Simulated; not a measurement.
Cartesian coordinates in Å:
```
C -1.9037 0.7538 0.3009
C -1.1019 0.1594 -0.5814
B 0.3814 -0.2361 -0.2877
C 1.0696 0.0470 1.1020
N 1.1023 -0.8604 -1.3113
H -2.9323 1.0187 0.0736
H -1.5574 1.0023 1.3005
H -1.5247 -0.0568 -1.5647
H 2.1044 -0.3018 1.1516
H 0.5197 -0.4324 1.9182
H 1.0719 1.1186 1.3264
H 2.0601 -1.1495 -1.2125
H 0.7106 -1.0628 -2.2156
```

Charge 0, multiplicity 1.

Q: List the PBE0/def2-TZVPP orbital energies in eV. (Best estimate.)

A: the program gave: Occupied: -391.08, -278.04, -277.49, -277.06, -183.78, -24.15, -21.11, -19.09, -16.10, -14.08, -13.89, -12.90, -11.04, -10.92, -10.50, -9.77, -8.55, -8.42, -7.43. Lowest empty: -0.52, 0.99, 1.78, 2.07, 2.62, 2.69, 3.22, 3.29.
